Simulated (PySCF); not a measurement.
C10H8O, SMILES `c1(ccc2c(cccc2)c1)O` (H–O–C–C torsion 180°), neutral singlet in the gas phase. 

Cartesian coordinates (Å):
```xyz
19

O      3.5098    -0.7359    -0.6950
C      2.2486    -0.2946    -0.4545
C      2.0538     1.1135    -0.4878
C      0.8064     1.6417    -0.2548
C     -0.3124     0.8065     0.0229
C     -1.6105     1.3289     0.2668
C     -2.6732     0.4907     0.5330
C     -2.4773    -0.9125     0.5657
C     -1.2291    -1.4511     0.3331
C     -0.1131    -0.6138     0.0559
C      1.1855    -1.1369    -0.1881
H      3.5259    -1.7009    -0.6476
H      2.9156     1.7483    -0.7013
H      0.6598     2.7246    -0.2810
H     -1.7530     2.4126     0.2397
H     -3.6672     0.9039     0.7190
H     -3.3241    -1.5701     0.7773
H     -1.0810    -2.5340     0.3591
H      1.3355    -2.2209    -0.1625
```
Charge 0, multiplicity 1.

All levels are single points at this geometry (B3LYP-D3(BJ)/def2-SVP); Pople sets use spherical d functions. Orbital energies aren't observables, and empty levels follow the basis.

BP86/6-31G* in PySCF gives HOMO (eV) = -4.94.

Problem. Estimate the HOMO (eV) from each of these levels: M06-2X/def2-TZVP in PySCF; PBE-D3(BJ)/def2-TZVP in PySCF; B3LYP/6-31G* in PySCF; M06-2X/6-31G* in PySCF; SVWN5/6-31G* in PySCF.

Solution. 
```csv
level,HOMO (eV)
M06-2X/def2-TZVP in PySCF,-7.13
PBE-D3(BJ)/def2-TZVP in PySCF,-5.19
B3LYP/6-31G* in PySCF,-5.56
M06-2X/6-31G* in PySCF,-6.87
SVWN5/6-31G* in PySCF,-5.01
```
